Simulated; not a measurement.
Kinetic energies: the exact non-interacting value of the Kohn-Sham orbitals and orbital-free approximations, in hartree. Species: Cr [Ar] 3d5 4s1; N6+ 1s1; Rf3+ [Rn] 5f14 7s1. Method: non-relativistic Kohn-Sham, exchange-only LDA, spin-polarised, spherical densities, point nucleus; computed with a radial shooting solver on a logarithmic mesh with Libxc functionals. Every spin shell is full or empty, so the densities are truly spherical. Functionals are evaluated on that one density, not self-consistently.

[
 {"functional": "exact", "Cr": "1040.27", "N6+": "24.1903", "Rf3+": "34317.3"},
 {"functional": "Thomas-Fermi", "Cr": "970.36", "N6+": "22.177", "Rf3+": "32866"},
 {"functional": "von Weizsacker", "Cr": "554.94", "N6+": "24.190", "Rf3+": "11113"},
 {"functional": "TF + vW", "Cr": "1525.3", "N6+": "46.367", "Rf3+": "43979"},
 {"functional": "LC94", "Cr": "1039.8", "N6+": "24.741", "Rf3+": "34331"},
 {"functional": "APBEK", "Cr": "1040.9", "N6+": "24.704", "Rf3+": "34336"},
 {"functional": "revAPBEK", "Cr": "1043.8", "N6+": "24.919", "Rf3+": "34377"},
 {"functional": "Perdew 92", "Cr": "1032.1", "N6+": "24.870", "Rf3+": "34103"},
 {"functional": "Pearson", "Cr": "1025.9", "N6+": "23.635", "Rf3+": "34057"},
 {"functional": "PG1", "Cr": "1254.2", "N6+": "37.575", "Rf3+": "38164"},
 {"functional": "DePristo-Kress", "Cr": "1039.2", "N6+": "24.909", "Rf3+": "34250"},
 {"functional": "Ernzerhof", "Cr": "1036.8", "N6+": "25.818", "Rf3+": "34163"}
]

Run times: 3 timed runs behind this needed 0.04 to 0.33 s of wall time each, on one thread (processor not recorded).
